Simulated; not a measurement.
The nobelium ion No+, configuration [Rn] 5f14 7s1. All-electron calculation, Dirac Kohn-Sham, PBE, spin-unpolarised, spherical densities, finite nucleus; Fermi nuclear charge, rms radius 5.9 fm (estimated from 0.836 A^(1/3) + 0.57 fm). Program: a radial shooting solver on a logarithmic mesh with Libxc functionals.

Spin-orbit splittings of the eigenvalues, e(l+1/2) - e(l-1/2), with zeta = 2 splitting/(2l+1) and mean radii in bohr:

shell  occ.  splitting (eV)  zeta (eV)  <r> j=l-1/2  <r> j=l+1/2
2p        6            6486       4324      0.03804      0.04974
3p        6               ?          ?       0.1169       0.1377
3d       10           290.0      116.0       0.1180       0.1240
4p        6           420.2      280.1       0.2666       0.3060
4d       10           73.70      29.48       0.2991       0.3103
4f       14           20.71      5.918       0.2921       0.2974
5p        6           110.6      73.72       0.5612       0.6439
5d       10           16.22      6.488       0.7008       0.7289
5f       14           2.335     0.6672        1.035        1.080
6p        6           16.49      11.00        1.348        1.647

Estimate the 3p splitting.

Answer. 1534 eV (zeta = 1023 eV).

The run behind this took 0.2 s (wall time) on one thread (processor not recorded).
